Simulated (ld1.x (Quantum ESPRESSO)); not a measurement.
## Logarithmic derivatives: Ni, PAW

* Element: Ni (Z = 28)
* Generator: ld1.x (Quantum ESPRESSO) 7.5
* Type: PAW
* Functional: LDA (PZ)
* Relativity: scalar-relativistic
* Frozen core: [Ar]
* Valence charge: 10
* Reference configuration: 3d8 4s2 4p0
* Partial waves: 4s (bound): rcut 2.05, rcutus 2.20 bohr; 4s channel at 1.1 Ry: rcut 2.05, rcutus 2.20 bohr; 4p (bound, empty): rcut 1.85, rcutus 2.35 bohr; 4p channel at 0.5 Ry: rcut 1.85, rcutus 2.35 bohr; 3d (bound): rcut 1.65, rcutus 1.75 bohr; 3d channel at 3.35 Ry: rcut 1.65, rcutus 1.75 bohr; 4f channel at -0.05 Ry: rcut 1.60, rcutus 2.05 bohr
* Local potential: all-electron potential smoothed inside 1.60 bohr (lloc = -1)
* Core correction: a·sin(br)/r model core inside 1.15 bohr
* Augmentation charge: PSQ, inside the norm-conserving radii

The phase is arctan(r·u′/u) with u = r·R(r), unwrapped; energies in Ry, scanned from -3 to 5 Ry. A pole is an energy at which the radial function vanishes at the test radius. The pseudo phase is shifted by a multiple of π to meet the all-electron one at the reference energy, and phase errors are pseudo minus all-electron; the curves can meet again beyond the range given. Levels narrower than the energy grid can be missing from the lists of poles.

**Question.** For each channel, where are the poles, and over which energies does the pseudopotential scatter like the atom?

**Answer.**

```csv
channel,radius (bohr),reference energy (Ry),"poles, all-electron","poles, pseudo",unbroken range about the reference energy with phases within 0.05 rad,phase error 1 Ry above the reference energy (rad)
s,2.55,-0.43,1.30,"1.30, 3.51",below 3.3,-0.000
p,2.55,-0.10,2.35,2.33,below 4.0,-0.000
d,2.55,-0.67,"-0.57, 4.22","-0.57, 4.24",below 1.4,+0.009
f,2.55,-0.05,none,none,the whole range,+0.000
```

Phases in the f channel:

```json
{"E (Ry)": "-3.00", "all-electron": "1.384", "pseudo": "1.384"}
{"E (Ry)": "-2.52", "all-electron": "1.373", "pseudo": "1.373"}
{"E (Ry)": "-2.04", "all-electron": "1.361", "pseudo": "1.361"}
{"E (Ry)": "-1.56", "all-electron": "1.346", "pseudo": "1.346"}
{"E (Ry)": "-1.08", "all-electron": "1.327", "pseudo": "1.327"}
{"E (Ry)": "-0.60", "all-electron": "1.303", "pseudo": "1.303"}
{"E (Ry)": "-0.12", "all-electron": "1.271", "pseudo": "1.271"}
{"E (Ry)": "0.36", "all-electron": "1.226", "pseudo": "1.226"}
{"E (Ry)": "0.84", "all-electron": "1.159", "pseudo": "1.159"}
{"E (Ry)": "1.32", "all-electron": "1.045", "pseudo": "1.046"}
{"E (Ry)": "1.80", "all-electron": "0.816", "pseudo": "0.821"}
{"E (Ry)": "2.28", "all-electron": "0.259", "pseudo": "0.283"}
{"E (Ry)": "2.76", "all-electron": "-0.644", "pseudo": "-0.602"}
{"E (Ry)": "3.24", "all-electron": "-1.134", "pseudo": "-1.104"}
{"E (Ry)": "3.72", "all-electron": "-1.342", "pseudo": "-1.317"}
{"E (Ry)": "4.20", "all-electron": "-1.453", "pseudo": "-1.429"}
{"E (Ry)": "4.68", "all-electron": "-1.525", "pseudo": "-1.499"}
```

The calculation behind this took 2.3 s of wall time on one thread (processor not recorded).
